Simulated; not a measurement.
Mo(CtBu)(OMe)3 (C₈H₁₈MoO₃). The state is a singlet with charge 0. Geometry PBE-D4/def2-SVP.

```xyz
30

Mo   -0.616   -1.685    0.023
C    -0.018   -0.043    0.005
C     0.493    1.361   -0.014
C     1.012    1.734    1.394
C     1.645    1.468   -1.041
C    -0.655    2.315   -0.416
H     0.206    1.651    2.150
H     1.392    2.777    1.403
H     1.838    1.062    1.704
H     2.044    2.504   -1.069
H     1.296    1.204   -2.059
H     2.476    0.783   -0.779
H    -1.494    2.255    0.306
H    -1.052    2.060   -1.419
H    -0.295    3.365   -0.443
O     0.846   -2.718    0.631
C     2.174   -2.474    1.019
H     2.876   -3.020    0.349
H     2.342   -2.836    2.058
H     2.421   -1.389    0.979
O    -1.105   -2.033   -1.770
C    -1.082   -1.329   -2.986
H    -2.104   -1.297   -3.427
H    -0.413   -1.840   -3.713
H    -0.723   -0.284   -2.850
O    -2.078   -1.648    1.221
C    -2.717   -0.683    2.017
H    -2.696   -0.994    3.086
H    -3.783   -0.581    1.713
H    -2.228    0.313    1.930
```

In the def2 sets Mo takes a core potential, while STO-3G treats all electrons; there is no spin–orbit coupling. B3LYP takes the VWN-RPA correlation. The restricted singlet is unstable towards broken spin symmetry in Hartree–Fock (as tested in another run); at HF/STO-3G, r2SCAN-D4/def2-TZVP, B3LYP-D4/def2-TZVP, PBE0-D4/def2-SVP and others this wasn't settled.

**Question.** Estimate the orbital energies around the gap (eV) with HF/STO-3G, r2SCAN-D4/def2-TZVP, B3LYP-D4/def2-TZVP, PBE0-D4/def2-SVP, PBE0-D4/def2-TZVP.

**Answer.** 
```csv
orbital,HF/STO-3G,r2SCAN-D4/def2-TZVP,B3LYP-D4/def2-TZVP,PBE0-D4/def2-SVP,PBE0-D4/def2-TZVP
HOMO−9,-11.90,-8.50,-9.43,-9.63,-9.65
HOMO−8,-10.90,-8.41,-9.37,-9.58,-9.60
HOMO−7,-9.88,-7.99,-8.94,-9.12,-9.17
HOMO−6,-9.88,-7.98,-8.93,-9.12,-9.17
HOMO−5,-9.04,-7.19,-8.12,-8.29,-8.35
HOMO−4,-8.46,-6.79,-7.72,-7.86,-7.94
HOMO−3,-8.45,-6.79,-7.72,-7.86,-7.94
HOMO−2,-7.96,-6.62,-7.51,-7.65,-7.74
HOMO−1,-6.51,-5.62,-6.39,-6.59,-6.63
HOMO,-6.51,-5.62,-6.39,-6.59,-6.63
LUMO,6.99,-1.26,-0.75,-0.42,-0.52
LUMO+1,7.00,-1.25,-0.74,-0.42,-0.51
LUMO+2,7.92,-0.69,-0.38,-0.01,-0.14
LUMO+3,8.44,-0.30,0.20,0.55,0.42
LUMO+4,8.45,-0.30,0.21,0.55,0.42
LUMO+5,11.75,0.52,0.43,0.97,0.70
```

Cost: 5 timed runs behind this (inputs of 30 atoms) took 1.6 to 28 s of wall time each (median 22 s), on 4 threads of Arm Neoverse V2. Among them: PBE0-D4/def2-SVP single point, 11 s; r2SCAN-D4/def2-TZVP single point, 22 s; PBE0-D4/def2-TZVP single point, 25 s; B3LYP-D4/def2-TZVP single point, 28 s. Launch command: `dft run in.yaml --threads 4 --pin off --events-out ev --progress --plain --max-ram 6963MiB`. The times give a sense of scale, and aren't a controlled comparison. The hosts were shared, so the times are rough. The program was a development build.
